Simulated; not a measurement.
One change: `FC[C@@]1(F)O[C@H]1F` becomes `F[C@@H]1O[C@H]1F`.

PBE0-D4/def2-TZVP geometries, multiplicity 1. Each molecule was computed in one conformer, which needn't be the lowest.

| property | `FC[C@@]1(F)O[C@H]1F` |
| --- | --- |
| size of the dipole moment (B3LYP/def2-TZVPP) / D | 0.64 |
| HOMO–LUMO gap (ωB97M-V/def2-TZVPP) / eV | 14.55 |
| HOMO–LUMO gap (B3LYP/def2-TZVPP) / eV | 9.89 |
| size of the dipole moment (ωB97M-V/def2-TZVPP) / D | 0.62 |
| zero-point energy (PBE0-D4/def2-TZVP) / kJ/mol | 166.6 |
| LUMO energy (ωB97M-V/def2-TZVPP) / eV | 2.93 |

(1) Give the same properties after the change, and the shifts. (Estimate.)

## Answers

(1) The program gave:
```csv
property,`F[C@@H]1O[C@H]1F`,shift
size of the dipole moment (B3LYP/def2-TZVPP) / D,1.07,0.43
HOMO–LUMO gap (ωB97M-V/def2-TZVPP) / eV,14.90,0.35
HOMO–LUMO gap (B3LYP/def2-TZVPP) / eV,10.33,0.44
size of the dipole moment (ωB97M-V/def2-TZVPP) / D,1.09,0.47
zero-point energy (PBE0-D4/def2-TZVP) / kJ/mol,112.3,-54.3
LUMO energy (ωB97M-V/def2-TZVPP) / eV,3.35,0.42
```

With PBE0 the HOMO rises by 0.08 eV and the LUMO rises by 0.57 eV, so the gap widens by about 0.49 eV. PBE moves the HOMO by 0.10 eV and ωB97M-V by 0.07 eV. The zero-point energy changes by -54.3 kJ/mol with -9 modes. Dipoles are sizes alone; their direction can turn.

B3LYP here is the variant with VWN-RPA as its local correlation; programs differ in this.

Positive LUMOs are unbound, so they and the gaps depend on the basis.

Wall-clock times of runs on species here (7 to 10 atoms): PBE0-D4/def2-TZVPP single point (2 runs), 0.95 to 8.1 s each; B97M-V/def2-TZVPP single point (2 runs), 2.1 to 17 s each; PBE0-D4/def2-TZVP relaxation (2 runs), 9 to 58 s each; PBE0-D4/def2-TZVP vibrational analysis (2 runs), 34 s to 6.1 min each. They ran on 4 threads of Intel Xeon Platinum 8488C or Intel Xeon at 2.5 GHz. The hosts were shared, so the times are rough. The program was a development build.
